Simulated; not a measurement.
Kinetic energies: the exact non-interacting value of the Kohn-Sham orbitals and orbital-free approximations, in hartree. Species: Co26+ 1s1; Ra5+ [Hg] 6p3. Method: non-relativistic Kohn-Sham, exchange-only PBE, spin-polarised, spherical densities, point nucleus; computed with a radial shooting solver on a logarithmic mesh with Libxc functionals. Every spin shell is full or empty, so the densities are truly spherical. Functionals are evaluated on that one density, not self-consistently.

| functional | Co26+ | Ra5+ |
|---|---|---|
| exact | 364.324 | 23087.7 |
| Thomas-Fermi | 334.30 | 22058 |
| TF + vW | 698.63 | 29975 |
| TF + vW/5 | 407.17 | 23641 |
| revAPBEK | 375.57 | 23132 |
| Thakkar | 373.60 | 22905 |
| Pearson | 356.21 | 22904 |
| PG1 | 566.40 | 25852 |
| DePristo-Kress | 375.52 | 23045 |
| Ernzerhof | 389.25 | 22983 |

Of two timed runs behind this, the shorter took 0.07 s of wall time and the longer 0.54 s, on one thread (processor not recorded).
